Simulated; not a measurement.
Reactions of C2H7B2F, SMILES `BC(B)(C)F`.

Computed with an electronic-structure code on PBE0-D4/def2-TZVP structures; ΔE is electronic, products minus reactants. CCSD(T)/CBS is the MP2 limit (def2-TZVPP, def2-QZVPP) plus CCSD(T) − MP2 in def2-TZVPP, frozen cores. This one scheme is used for every species. DFT in def2-TZVPP. For Ge outer-core shells are correlated without core-valence functions, which leaves a few kJ/mol of doubt a bond. Scalar relativity is left out up to krypton. One conformer a species, not always the lowest. Close contacts that the SMILES don't draw, and that count in the energies: Cl···B 2.08 Å in `BC(C)(F)Cl`.

| reaction | B2PLYP (kJ/mol) | MP2/CBS(def2) (kJ/mol) |
| --- | --- | --- |
| `BC(B)(C)F` + `C[SiH2]O` → `BO[SiH2]C` + `BC(C)F` | -148 | -133 |
| `BC(B)(C)F` + `CC(N)F` → `BNC(C)F` + `BC(C)F` | -144 | -132 |
| `BC(B)(C)F` + `N=C(F)S` → `B/N=C(/F)S` + `BC(C)F` | -123 | -106 |
| `BC(B)(C)F` + H₂ → `BC(B)C` + H–F | -117 | -125 |
| `BC(B)(C)F` + `[SiH3]OCCS` → `BOCCS` + `BC(C)(F)[SiH3]` | -53 | -43 |
| `BC(B)(C)F` + HCl → `BC(C)(F)Cl` + BH₃ | 30 | 38 |
| `BC(B)(C)F` + `CC(F)Cl` → `BC(C)F` + `BC(C)(F)Cl` | -15 | -5 |
| `BC(B)(C)F` + `[OH][GeH3]` → `[BH2][GeH2][OH]` + `BC(C)F` | 11 | 22 |
| `BC(B)(C)F` + H₂O → `BC(B)(C)O` + H–F | 5 | -7 |
| `BC(B)(C)F` + `F[SiH2]N[SiH3]` → `BN([SiH3])[SiH2]F` + `BC(C)F` | -120 | -112 |

(1) Give the CCSD(T)/CBS values in the same order. (Best estimate.)

Largest T1 diagnostic: 0.015, for `B/N=C(/F)S`.

Answers

(1) The calculation gave: -139, -137, -108, -122, -51, 37, -9, 12, -1, -117 kJ/mol.

Wall-clock times of runs on species here (2 to 13 atoms): PBE0-D4/def2-TZVPP single point (24 runs), 0.05 to 4.9 s each on 2 to 4 threads; PBE0-D4/def2-TZVP vibrational analysis (22 runs), 0.15 s to 4.7 min each on 2 to 4 threads, plus one NVIDIA H100 GPU for one of the runs. They ran on various AMD EPYC, Arm Neoverse and Intel Xeon processors (where recorded). Some hosts and some GPUs were shared, and the program was a development build.
